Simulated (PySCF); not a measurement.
## Structure elucidation problem

An unknown has the formula C4H4O3Si. Its calculated NMR data are:

1H NMR (500 MHz, computed): δ 10.23 (t, 1H), 6.67 (br s, 1H), 5.27 (m, 2H).

13C{1H} NMR (computed): δ 213.5 (C), 199.0 (CH), 173.0 (C), 164.6 (C).

Calculated, not measured (PySCF 2.14.0 with density-fitted response routines): shieldings: GIAO PBE0/pcSseg-1, coordinates at the GFN2-xTB level. Non-relativistic, fast rotation and ring inversion assumed for equivalent nuclei, single conformer, no solvent model.

Referencing at the same level of theory: 1H (σ = 31.72 ppm) and 13C (σ = 186.93 ppm) against TMS.

Choose the structure that fits.
A. O=COC1=C[SiH2]C1=O
B. O=C(O)C1=C[SiH2]C1=O
C. O=COC1=CC(=O)[SiH2]1

Answers

B. 

1. Rings plus π bonds: 4 (1 ring in the answer).
2. 4 carbon signals for 4 carbons: no two carbons are equivalent.
3. Carbon types of the structure: 3 × C, 1 × CH, leaving 3 H on heteroatoms.
4. δC 213.5: carbonyl carbon.
5. δC 199.0: β carbon of a C=C–C=O unit; conjugation with the carbonyl draws π density from the β position.
6. δC 173.0: α carbon of a C=C–C=O unit.
7. δC 164.6: carboxylic acid carbon; lone-pair donation from the attached heteroatom keeps it upfield of a ketone carbonyl.
8. δH 10.23: hydrogen on a β carbon of a C=C–C=O unit.

The others: O=COC1=CC(=O)[SiH2]1 would give 3 signals for carbon-bound and other non-exchanging H, not 2; O=COC1=C[SiH2]C1=O would give 3 signals for carbon-bound and other non-exchanging H, not 2.

Exchangeable OH/NH protons stand at their gas-phase positions; hydrogen bonding in a real sample shifts them, mostly to higher δ. Shifts are as computed. Against solution values, carbons near 30 ppm lie about +3 ppm off and those near 130 ppm about +5 ppm. Of 1309 compounds with measured shifts, 239 miss one by over three times the rms of a fit or turn the order of signals round; such compounds aren't used in these exercises. Hydrogen bonding in solution deshields acid and N–H amide carbonyl carbons by as much as 10 ppm beyond these values. No couplings were computed; multiplicities are counted from neighbouring protons, with m where these are inequivalent, close in shift, in a saturated or five-membered ring or joined by F or P, and br s for small geminal =CH2 splittings.

Run times: 3 timed runs behind this (PBE0/pcSseg-1 NMR shielding; inputs of 12 atoms) took 40 to 69 s of wall time each, on one thread of Arm Neoverse N1 or Intel Xeon at 2.5 GHz. The hosts were shared with other jobs.
